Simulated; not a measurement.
Cost and result up the ladder for fac-TiCl3(THF)3 (C₁₂H₂₄Cl₃O₃Ti) (43 atoms). Charge 0, multiplicity 2. Geometry: r2SCAN-D4/def2-SVP.

Cartesian coordinates in Å:
```
C 1.408 1.181 1.361
C 1.745 2.489 2.052
C 0.598 2.591 3.055
C -0.594 2.116 2.240
C -1.003 1.353 -1.546
C -1.649 1.576 -2.901
C -2.924 0.746 -2.756
C -2.426 -0.491 -2.029
C 1.208 -1.569 -1.112
C 2.384 -2.527 -1.147
C 2.010 -3.493 -0.025
C 1.466 -2.557 1.039
Cl -1.778 -2.831 0.161
Cl -0.606 -1.119 3.118
Cl -3.124 0.446 1.107
O -0.037 1.183 1.257
O -1.299 -0.025 -1.220
O 0.869 -1.447 0.292
Ti -1.133 -0.723 0.874
H 1.822 1.074 0.348
H 1.709 0.313 1.973
H 2.742 2.467 2.519
H 1.717 3.328 1.336
H 0.767 1.896 3.895
H 0.450 3.603 3.461
H -1.349 1.579 2.828
H -1.082 2.928 1.674
H 0.091 1.480 -1.529
H -1.453 1.997 -0.771
H -1.834 2.641 -3.104
H -1.011 1.176 -3.709
H -3.650 1.278 -2.120
H -3.408 0.504 -3.714
H -3.164 -0.940 -1.353
H -2.039 -1.268 -2.710
H 1.425 -0.561 -1.499
H 0.332 -1.982 -1.640
H 2.495 -3.010 -2.130
H 3.326 -2.001 -0.913
H 1.208 -4.172 -0.361
H 2.852 -4.098 0.342
H 0.684 -2.995 1.673
H 2.256 -2.132 1.682
```

The program on 2 threads of AMD EPYC 7R13 on a shared host and a share (18 GiB) of an NVIDIA H100 80GB HBM3. Times are rough, and most runs start from the orbitals of an earlier one. No level here is sound enough to serve as a yardstick. Binding counts from free atoms at the same level (C triplet, Cl doublet, O triplet, Ti triplet, H doublet; other spins of the atoms weren't run), without zero-point energy or a counterpoise term.

Correlated methods freeze 35 core orbitals; core or outer-core shells of Ti are correlated, in sets that lack core-valence functions. The rows differ in basis, and correlated rows in double-zeta sets carry the largest basis error. Single mean-field runs in def2-SVP, def2-TZVP are fitted with def2-universal-jkfit. No other spin state of charge 0 was run. Another isomer (doublet) lies 0.27 eV lower at PBE0-D4/def2-TZVP; other spin states weren't run for this one.

Correlated methods converge slowly with the basis, most of all in double-zeta sets.

```csv
level,functions,binding energy per atom (eV)
MP2/def2-SVP,415,4.10
PBE-D4/def2-SVP,415,4.38
PBE0-D4/def2-SVP,415,4.30
PBE0-D4/def2-TZVP,765,4.24
```

Task: Estimate how long each takes.

Result: PBE-D4/def2-SVP 7.5 s; PBE0-D4/def2-SVP 12 s; PBE0-D4/def2-TZVP 13 s; MP2/def2-SVP 14 s. On shared hardware such times vary by a factor of up to 3.
